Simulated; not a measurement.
One geometry of CH$_{7}$BO$_{2}$SSi, SMILES `C[SiH2]SB(O)O`, several functionals.

```yaml
crystal:
  periodic: [false, false, false]
  atoms:
    - {symbol: C, position_ang: [1.339765, -0.817469, -1.296011]}
    - {symbol: Si, position_ang: [1.387533, 0.578154, -0.064806]}
    - {symbol: S, position_ang: [-0.479132, 1.642942, 0.049073]}
    - {symbol: B, position_ang: [-1.558681, 0.360349, 0.773733]}
    - {symbol: O, position_ang: [-1.071649, -0.882449, 1.039460]}
    - {symbol: O, position_ang: [-2.865832, 0.626717, 1.057597]}
    - {symbol: H, position_ang: [1.070976, -0.447248, -2.287362]}
    - {symbol: H, position_ang: [2.320962, -1.296041, -1.359870]}
    - {symbol: H, position_ang: [0.606676, -1.564231, -0.988121]}
    - {symbol: H, position_ang: [2.348172, 1.627885, -0.496176]}
    - {symbol: H, position_ang: [1.774625, 0.099984, 1.285421]}
    - {symbol: H, position_ang: [-1.738096, -1.452551, 1.434816]}
    - {symbol: H, position_ang: [-3.135297, 1.523990, 0.852244]}
basis:
  gaussian: {orbitals: def2-TZVPP}
hamiltonian: {xc: {name: wB97X-V}}
output: {orbitals: {seedname: orbitals}}
```

```sh
$ dft run in.yaml --threads 2 --pin off --events-out ev --progress --plain --max-ram 22528MiB --backend cuda --devices 0, --max-vram 18GiB
```

It prints (some lines left out):

```
Functional definition: wB97X-V
1646 factors; their error is unknown
381 factors; integrals over basis functions are off by at most 1.0e-5 eV
mean field evaluation 1: about -24630.0776 eV, gradient 6.7e1 eV
mean field evaluation 2: about -24631.1496 eV, gradient 6.5e1 eV
mean field evaluation 4: about -24637.8104 eV, gradient 2.2e0 eV
mean field evaluation 8: about -24637.8311 eV, gradient 1.2e-1 eV
mean field evaluation 16: about -24637.8424 eV, gradient 2.3e-4 eV
mean field -24637.84244917 eV, -905.4240098775 hartree, gradient 6.7e-5 eV, S^2 0.000000; 0 other end points of the search recorded, 0 dependent functions left out
reference -24637.84244680 eV, -905.4240097903 hartree; 32, 32 occupied and 274, 274 virtual orbitals, 1646 factors
Total energy: -24637.84244680 eV, -905.4240097903 hartree
```

Hardware: 2 threads of an AMD EPYC 7R13 on a shared host and a share of an NVIDIA H100 80 GB. Wall time 5.5 s, peak host memory 0.93 GiB.

Changing it to `hamiltonian: {xc: pbe0, dispersion: d4}` (abridged; 3.2 s):

```
Functional definition: PBE0
mean field evaluation 16: about -24628.7640 eV, gradient 6.1e-5 eV
mean field -24628.76400286 eV, -905.0903831292 hartree, gradient 6.1e-5 eV, S^2 0.000000
Total energy: -24629.04129749 eV, -905.1005735191 hartree
```

The same input with `hamiltonian: {xc: {name: B2PLYP}}` (abridged; 4.2 s):

```
Functional definition: B2PLYP
mean field evaluation 16: about -24622.0865 eV, gradient 2.8e-4 eV
mean field -24622.08646568 eV, -904.8449881640 hartree, gradient 2.2e-6 eV, S^2 0.000000
14 core orbitals not correlated: weight in the atoms' cores, before any rotation towards them, 1.000 or more for the frozen orbitals, at most 0.000 for the correlated occupied ones
second order -34.68424563 eV of doubles, -0.00000000 eV of singles
Total energy: -24631.45140219 eV, -905.1891432330 hartree
```

The same input with `hamiltonian: {xc: {name: B3LYP}, dispersion: d4}` and forces (abridged; 3.5 s):

```
Functional definition: B3LYP
mean field evaluation 16: about -24643.7986 eV, gradient 2.6e-4 eV
mean field -24643.79860869 eV, -905.6428947028 hartree, gradient 6.3e-5 eV, S^2 0.000000
Total energy: -24644.32374537 eV, -905.6621931199 hartree
Atom 0 force    -0.009225    -0.088102    -0.056833 eV/Å
Atom 1 force     0.257604     0.069333     0.105710 eV/Å
Atom 2 force    -0.058167     0.145119    -0.035334 eV/Å
Atom 3 force     0.021667     0.044673    -0.023903 eV/Å
Atom 4 force     0.011911    -0.133637     0.038580 eV/Å
Atom 5 force    -0.127814     0.042460     0.023547 eV/Å
Atom 6 force     0.014447    -0.034703     0.040949 eV/Å
Atom 7 force    -0.051020     0.008060    -0.011604 eV/Å
Atom 8 force     0.049892     0.029233    -0.039099 eV/Å
Atom 9 force    -0.050241    -0.073739     0.026480 eV/Å
Atom 10 force    -0.016626     0.028302    -0.093578 eV/Å
Atom 11 force     0.011383    -0.053789     0.014945 eV/Å
Atom 12 force    -0.053812     0.016790     0.010140 eV/Å
Dipole moment:    -0.175305    -0.181538    -0.014039 e Å
```

Changing it to `hamiltonian: {xc: r2scan, dispersion: d4}` and forces (abridged; 4 s):

```
Functional definition: r2SCAN
mean field evaluation 16: about -24638.0270 eV, gradient 5.8e-3 eV
mean field -24638.02695360 eV, -905.4307902904 hartree, gradient 2.4e-5 eV, S^2 0.000000
Total energy: -24638.10851109 eV, -905.4337874729 hartree
Atom 0 force     0.003676    -0.005367     0.007285 eV/Å
Atom 1 force     0.054615     0.020472     0.013451 eV/Å
Atom 2 force    -0.005936     0.070135    -0.019872 eV/Å
Atom 3 force     0.054162     0.091739    -0.046276 eV/Å
Atom 4 force     0.098936    -0.150697     0.021590 eV/Å
Atom 5 force    -0.168463     0.005327     0.046275 eV/Å
Atom 6 force     0.006635    -0.020389     0.015508 eV/Å
Atom 7 force    -0.023819    -0.001404    -0.009015 eV/Å
Atom 8 force     0.023592     0.007392    -0.024632 eV/Å
Atom 9 force    -0.008519    -0.028286     0.009051 eV/Å
Atom 10 force     0.000273     0.003305    -0.022814 eV/Å
Atom 11 force    -0.030193    -0.018897     0.016259 eV/Å
Atom 12 force    -0.004959     0.026670    -0.006809 eV/Å
Dipole moment:    -0.185593    -0.201282    -0.015608 e Å
```

Changing it to `hamiltonian: {xc: pbe, dispersion: d4}` and forces (abridged; 3.4 s):

```
Functional definition: PBE
mean field evaluation 16: about -24626.6303 eV, gradient 6.1e-3 eV
mean field -24626.63031762 eV, -905.0119716431 hartree, gradient 4.1e-5 eV, S^2 0.000000
Total energy: -24626.95562440 eV, -905.0239264467 hartree
Atom 0 force     0.012945     0.006858     0.006630 eV/Å
Atom 1 force     0.024486     0.012341     0.019027 eV/Å
Atom 2 force    -0.048929     0.258522    -0.070694 eV/Å
Atom 3 force     0.195992     0.236186    -0.132882 eV/Å
Atom 4 force     0.504490    -0.239779    -0.074857 eV/Å
Atom 5 force    -0.405869    -0.300824     0.207629 eV/Å
Atom 6 force    -0.050098     0.063865    -0.187233 eV/Å
Atom 7 force     0.183571    -0.097577    -0.018335 eV/Å
Atom 8 force    -0.135626    -0.144643     0.051694 eV/Å
Atom 9 force     0.104639     0.110466    -0.042409 eV/Å
Atom 10 force     0.052284    -0.053605     0.148587 eV/Å
Atom 11 force    -0.308774    -0.278401     0.189284 eV/Å
Atom 12 force    -0.129111     0.426590    -0.096439 eV/Å
Dipole moment:    -0.188899    -0.193905    -0.015364 e Å
```

B3LYP takes the VWN-RPA correlation (the form of Gaussian; ORCA's B3LYP/G).
